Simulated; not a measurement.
Ionisation ladder of argon, from Ar I to Ar IX. Each ion is in the ground configuration listed by NIST, and IE = E(next ion) - E(this ion). Calculated with a radial shooting solver on a logarithmic mesh with Libxc functionals: Dirac Kohn-Sham, PBEsol, spin-unpolarised, spherical densities, finite nucleus; open shells are shared between the two j in proportion to 2j + 1; Fermi nuclear charge, rms radius 3.4274 fm.

species  configuration  E (hartree)  IE, Delta-SCF (eV)  -e(HOMO) (eV)   HOMO  <r> HOMO (bohr)  IE, NIST (eV)       kind  error (eV)
Ar I              [Ar]   -528.48552              16.014         10.174  3p3/2             1.67         15.760       exp.      +0.255
Ar II     [Ne] 3s2 3p5   -527.89700              28.604         22.001  3p3/2             1.56         27.630       exp.      +0.975
Ar III    [Ne] 3s2 3p4   -526.84581              42.523         35.286  3p3/2             1.47          40.74  semi-emp.      +1.788
Ar IV     [Ne] 3s2 3p3   -525.28314              57.574         49.789  3p3/2             1.40           59.6  semi-emp.      -2.006
Ar V      [Ne] 3s2 3p2   -523.16734              73.606         65.346  3p3/2             1.34           74.8  semi-emp.      -1.234
Ar VI     [Ne] 3s2 3p1   -520.46237              90.456         81.809  3p3/2             1.28          91.29       exp.      -0.834
Ar VII        [Ne] 3s2   -517.13817              125.00         115.94  3s1/2             1.19          124.4  semi-emp.        +0.6
Ar VIII       [Ne] 3s1   -512.54451              142.96         134.03  3s1/2             1.15         143.46  semi-emp.        -0.5
Ar IX             [Ne]   -507.29072              424.23         394.19  2p3/2            0.370          422.6  semi-emp.        +1.6

Reference values: NIST Atomic Spectra Database (exp. = measured, semi-emp. = semi-empirical, theory = theoretical value adopted there). Errors are taken from the NIST values before rounding. The ionisation energy per charge of the ion left behind rises most, in proportion, at Ar IX ([Ne]), from 17.870 to 47.136 eV. Against the entries that are not theoretical the mean signed error is +0.5 % and the largest +4.4 %. Spin polarisation and multiplet splitting are left out, so open shells lie too high by an amount that depends on their filling.

Beside tabulated values, note that spin-unpolarised runs miss the spin-polarisation part of the exchange energy of open shells.

Cost: 10 timed runs behind this needed 0.03 to 2.5 s of wall time each (median 0.05 s), on one thread (processor not recorded).
